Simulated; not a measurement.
Input (wB97X-V/def2-TZVPD):

Input:
```yaml
crystal:
  periodic: [false, false, false]
  atoms:
    - {symbol: Ga, position_ang: [-0.00000000, -0.00000000, -1.27263610]}
    - {symbol: Br, position_ang: [0.00000000, 0.00000000, 1.12719198]}
basis:
  gaussian:
    orbitals: def2-TZVPD
hamiltonian:
  xc: {name: wB97X-V}
total_charge: -1
magnetization: {spin_polarized: true, initial_magnetization: 1}
```

End of the output:

```
integrals: 0.07 GiB planned
710 factors; integrals over basis functions are off by at most 1.1e-3 eV
integrals: 0.11 GiB planned
170 factors; integrals over basis functions are off by at most 3.3e-4 eV
mean field: 0.98 GiB planned
mean field evaluation 1: about -122413.4328 eV, gradient 2.0e1 eV
mean field evaluation 2: about -122414.0665 eV, gradient 2.0e1 eV
mean field evaluation 4: about -122414.7756 eV, gradient 8.9e-1 eV
mean field evaluation 8: about -122414.8083 eV, gradient 6.9e-2 eV
mean field evaluation 16: about -122414.8085 eV, gradient 1.8e-4 eV
mean field -122414.80846516 eV, -4498.6612353572 hartree, gradient 5.0e-5 eV, S^2 0.754824; 1 other end points of the search recorded, 0 dependent functions left out
reference -122414.80846533 eV, -4498.6612353636 hartree; 34, 33 occupied and 77, 78 virtual orbitals, 710 factors
Total energy: -122414.80846533 eV, -4498.6612353636 hartree
```

This state (charge -1, doublet) is run at the relaxed geometry of the species with charge 0 and multiplicity 1.
